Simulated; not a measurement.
Consider the cleavage of the Al–B bond: `C[BH][AlH][F]` + `C=C(O)[SiH3]` → `C=C([SiH3])[O][AlH][F]` + `BC`.

Isolated molecules relaxed with PBE0-D4/def2-TZVP; ΔE leaves out vibrations. CCSD(T)/CBS adds triple-zeta CCSD(T) − MP2 to the extrapolated MP2 energy (def2 sets, frozen cores). This one scheme is used for every species. Functionals use def2-TZVPP. B3LYP here is the variant with VWN-RPA as its local correlation; programs differ in this. One conformer a species, not always the lowest.

Problem. Is it downhill or uphill in electronic energy at CCSD(T)/CBS, and by how much? (Estimate.)

Solution. Computed: Downhill: ΔE = -1.76 eV.

Problem. What do these levels give: B3LYP-D4, ωB97X-V, PBE, PBE0, MP2/def2-TZVPP, HF/def2-QZVPP? (An estimate is asked.)

Solution. The calculation gave: B3LYP-D4 -1.80, ωB97X-V -1.73, PBE -1.53, PBE0 -1.60, MP2/def2-TZVPP -1.88, HF/def2-QZVPP -1.93 eV.

Largest T1 diagnostic among the species: 0.013.

In def2-TZVPP, CCSD(T) changes the Hartree–Fock value by +0.14 eV (the triples alone add +0.02 eV) and MP2 changes it by +0.03 eV. From PBE to PBE0 (25 % exact exchange), in def2-TZVPP and without D4, ΔE moves by −0.07 eV.

Wall times of runs on species here (7 to 12 atoms): PBE0-D4/def2-TZVPP single point (4 runs), 1.3 to 4.4 s each on 2 to 4 threads; PBE0-D4/def2-TZVP vibrational analysis (3 runs), 38 s to 2.1 min each on 2 threads. They ran on Arm Neoverse V1 or Arm Neoverse V2 (where recorded). Some hosts were shared with other jobs. The program was a development build.
